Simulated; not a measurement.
Reaction (substitution at a C–S bond): `CCSBF` + `OB(O)O` → `CCOB(O)O` + `FBS`

Program: an electronic-structure code. Geometries: PBE0-D4/def2-TZVP. ΔE: electronic, gas phase. CCSD(T)/CBS adds triple-zeta CCSD(T) − MP2 to the extrapolated MP2 energy (def2 sets, frozen cores). This one scheme is used for every species. Functionals use def2-TZVPP. B3LYP here is the variant with VWN-RPA as its local correlation; programs differ in this. Each species was taken in one conformer, which may not be the lowest.

```csv
level,ΔE (kJ/mol),difference from CCSD(T)/CBS
PBE-D4,39.6,1.3
r2SCAN-D4,36.3,-2.0
PBE0-D4,38.9,0.6
B3LYP-D4,33.1,-5.2
ωB97X-V,31.9,-6.4
ωB97M-V,34.8,-3.5
B2PLYP,33.8,-4.5
PBE,38.0,-0.3
r2SCAN,36.1,-2.2
PBE0,37.5,-0.8
B3LYP,30.1,-8.2
HF/def2-TZVPP,21.8,-16.5
MP2/def2-TZVPP,42.8,4.5
SCS-MP2/def2-TZVPP,36.6,-1.7
CCSD/def2-TZVPP,32.0,-6.3
CCSD(T)/def2-TZVPP,34.5,-3.8
HF/def2-QZVPP,21.6,-16.7
MP2/def2-QZVPP,44.9,6.6
SCS-MP2/def2-QZVPP,38.9,0.6
HF/CBS(def2),21.6,-16.7
MP2/CBS(def2),46.6,8.3
CCSD/CBS(def2),35.9,-2.4
CCSD(T)/CBS,38.3,0
```

Largest T1 diagnostic among the species: 0.014.

In def2-TZVPP, CCSD(T) changes the Hartree–Fock value by +12.7 kJ/mol (the triples alone add +2.5 kJ/mol) and MP2 changes it by +21.0 kJ/mol.

CCSD(T)/CBS has its own doubt, a few kJ/mol and more with outer-core shells, so smaller differences from it don't rank the levels.

Wall times of runs on species here: CCSD(T)/def2-QZVPP single point (2 runs), 11 s to 3.1 min each. They ran on 2 threads of AMD EPYC 7R13 (where recorded), plus one NVIDIA H100 GPU for one of the runs. Some shared hosts and GPUs; development build.
